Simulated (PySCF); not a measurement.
Choosing a molecule for a target property.

Species are written as SMILES; each is one conformer at its optimised geometry, gas phase (atoms past krypton carry core potentials, spin–orbit coupling is left out); the electronic structure was computed with PySCF and density fitting.

The conformers computed, where there is a choice (atom-mapped SMILES and torsion angles):
- `[N:1]#[C:2][CH2:3][CH2:4][SH:5]`: C2–C3–C4–S5 -178°, H–S5–C4–C3 -70°

Problem. Wanted: lowest triplet excitation (Tamm–Dancoff) between 4.6 eV and 5.2 eV (TDA CAM-B3LYP/def2-SVPD) and HOMO energy below -8 eV (CAM-B3LYP/def2-SVPD), at PBE0-D3(BJ)/def2-SVP geometries. Which candidate meets both?
A. `F/C=C/Br`
B. `[NH+]#[C-]->[W](<-[C-]#[O+])(<-[C-]#[O+])(<-[C-]#[O+])(<-[C-]#[O+])<-[C-]#[O+]`
C. `C(CS)C#N`
D. `N#[C][Ru]([C]#N)(<-[C-]#[O+])(<-[C-]#[O+])(<-[C-]#[O+])<-[C-]#[O+]`

Solution. C. Computed values:
```
                                                                       species  lowest triplet excitation (Tamm–Dancoff)  HOMO energy
[NH+]#[C-]->[W](<-[C-]#[O+])(<-[C-]#[O+])(<-[C-]#[O+])(<-[C-]#[O+])<-[C-]#[O+]                                   3.29 eV     -7.62 eV
                                                                      F/C=C/Br                                   4.03 eV     -8.70 eV
                                                                      C(CS)C#N                                   5.11 eV     -8.87 eV
            N#[C][Ru]([C]#N)(<-[C-]#[O+])(<-[C-]#[O+])(<-[C-]#[O+])<-[C-]#[O+]                                   5.28 eV    -10.11 eV
```

Cost: 4 timed runs behind this (TDDFT CAM-B3LYP/def2-SVPD; inputs of 6 to 14 atoms) took 15 s to 17 min of wall time each, on one thread of AMD EPYC or Arm Neoverse N1 (where recorded). Some hosts were shared with other jobs.
